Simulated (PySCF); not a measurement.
CH11GeNOSi2

The system: CH11GeNOSi2, a small molecule; neutral, singlet. The structure, one conformer, was relaxed in the gas phase by PBE0-D3(BJ)/def2-SVP. No frequency run checks that it is a minimum.

SMILES: [CH3][Ge]([OH])([SiH3])[NH][SiH3]

```tsv
atom	x (Å)	y (Å)	z (Å)
Ge1	-0.046	-0.548	0.559
Si2	1.221	1.405	1.105
N3	-0.499	-0.519	-1.226
Si4	0.060	0.522	-2.493
C5	-1.637	-0.845	1.626
O6	0.929	-2.012	0.905
H7	0.524	2.651	0.663
H8	2.580	1.358	0.486
H9	1.376	1.443	2.592
H10	-1.181	-1.230	-1.479
H11	0.682	-0.231	-3.629
H12	-1.025	1.375	-3.078
H13	1.095	1.419	-1.893
H14	-1.370	-0.901	2.691
H15	-2.090	-1.804	1.333
H16	-2.369	-0.040	1.475
H17	1.738	-2.043	0.383
```

Shieldings: GIAO PBE0/pcSseg-1. Shifts are against computed references at the same level: C TMS (σ 184.4 ppm), H TMS (σ 31.27 ppm), Si TMS (σ 352.0 ppm). Core levels by delta-SCF with SCAN, pcX-2 on the ionised atom and pcseg-1 elsewhere, spin-free X2C (2p3/2 is the spin-free 2p value less a third of a first-order spin-orbit splitting); from the vacuum level, for chosen atoms.

Q: Give the NMR and core-level values of the distinct atoms.

A: 
| atoms | bonded to | σ (ppm) | δ (ppm) | core level (eV) |
| --- | --- | --- | --- | --- |
| Ge1 | 1 C + 1 N + 1 O + 1 Si | 1248.1 | - | - |
| Si2 | 1 Ge + 3 H | 457.1 | -105.1 | 2p3/2 106.54 |
| N3 | 1 Ge + 1 Si + 1 H | 232.5 | - | 1s 403.80 |
| Si4 | 1 N + 3 H | 404.8 | -52.8 | 2p3/2 106.85 |
| C5 | 1 Ge + 3 H | 180.9 | 3.5 | 1s 290.21 |
| O6 | 1 Ge + 1 H | 265.9 | - | 1s 537.37 |
| H7 H8 H9 | 1 Si | 27.62 | 3.64 | - |
| H10 | 1 N | 31.27 | 0.00 | - |
| H11 H12 H13 | 1 Si | 26.55 | 4.71 | - |
| H14 H15 H16 | 1 C | 30.76 | 0.51 | - |
| H17 | 1 O | 30.84 | 0.43 | - |

Values are those of this one static structure, with the three H of a rotating XH3 group averaged; atoms that internal rotation interchanges would show their mean in an NMR spectrum.

Q: Which of Si2, Si4 holds its core electrons tightest, and by how much against the loosest?

A: Si4 (bonded to 1 N + 3 H), by 0.30 eV over Si2 (bonded to 1 Ge + 3 H).

Q: By CAM-B3LYP/def2-SVPD (TDDFT singlets, Tamm-Dancoff triplets, ionisation by delta-SCF), where does absorption start, and what does vertical ionisation take?

A: The lowest singlet lies at 6.21 eV (f 0.009), the strongest of the first 6 at 7.27 eV (f 0.087), the lowest triplet at 5.84 eV; vertical ionisation takes 9.35 eV.

Shieldings and excitations lack spin-orbit coupling, which matters at and next to atoms heavier than Zn.

The 3 runs behind this took 3.6 min in all, one thread each of Intel Xeon 6975P-C on a shared host, launched as `OMP_NUM_THREADS=1 python cluster_run.py task.json out`.
